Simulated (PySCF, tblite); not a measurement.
C5H10BNO.
Cartesian coordinates in Å at the GFN2-xTB level; atoms count from 1:
```xyz
18
C5H10BNO angstrom
C      3.448    0.072    0.444
C      2.202    0.411   -0.169
N      1.207    0.692   -0.671
B     -0.191    0.877   -1.079
C     -0.938   -0.440   -0.424
C     -2.433   -0.301   -0.095
C     -1.999   -0.516    1.353
O     -0.634   -0.672    0.983
H      3.271   -0.686    1.208
H      3.886    0.955    0.909
H      4.137   -0.322   -0.302
H     -0.241    0.866   -2.267
H     -0.548    1.900   -0.588
H     -0.709   -1.356   -0.985
H     -2.858    0.676   -0.309
H     -3.075   -1.078   -0.503
H     -2.142    0.342    2.020
H     -2.392   -1.416    1.840
```

Jobs on this species (18 atoms, 60 electrons) with PySCF (density fitting) and tblite. Hardware of each: one thread of an Arm Neoverse N1 (shared host). Times come from a shared host and carry two figures at best.

| level and settings | work | basis functions | SCF cycles | wall time |
| --- | --- | --- | --- | --- |
| PBE0/pcSseg-1 | shieldings, ring-centre shieldings, charges and field gradients, density and orbital grids written | 186 | ? | ? |
| GFN2-xTB | L-BFGS relaxation | – | – | – |
| GFN2-xTB | Hessian by finite differences | – | – | – |

Q: Fill in the missing figures.

A: 
- PBE0/pcSseg-1; shieldings, ring-centre shieldings, charges and field gradients, density and orbital grids written: 67 s, 14 SCF cycles
